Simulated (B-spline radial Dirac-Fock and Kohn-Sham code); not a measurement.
In the model described below, an M3 (3p3/2) vacancy in Ra³⁺ in the configuration [Xe] 4f14 5d10 6s2 6p5, lives for 0.066 fs, which corresponds to a natural width of 10.0 eV. Out of 1000 such holes, about 10 decay by emitting a photon, 772 by a Coster-Kronig transition that moves the hole within the M shell, and the rest by ordinary Auger emission. The strongest X-ray line is Mγ (M3-N5) at 3183.6 eV, with 57 % of the radiative rate. The strongest electron group is M3-M5N7 near 328 eV, with 32 % of the non-radiative rate. The Coster-Kronig yields by final subshell (the deeper hole where both stay in the shell) are M4 0.079, M5 0.693. Independent-particle models tend to overestimate Coster-Kronig rates.

These are calculated numbers from a radial B-spline solver; the model is independent-particle rates on relativistic LDA orbitals of the hole state (multipoles up to L = 3, Coulomb Auger matrix elements, transition energies from Dirac-Fock).
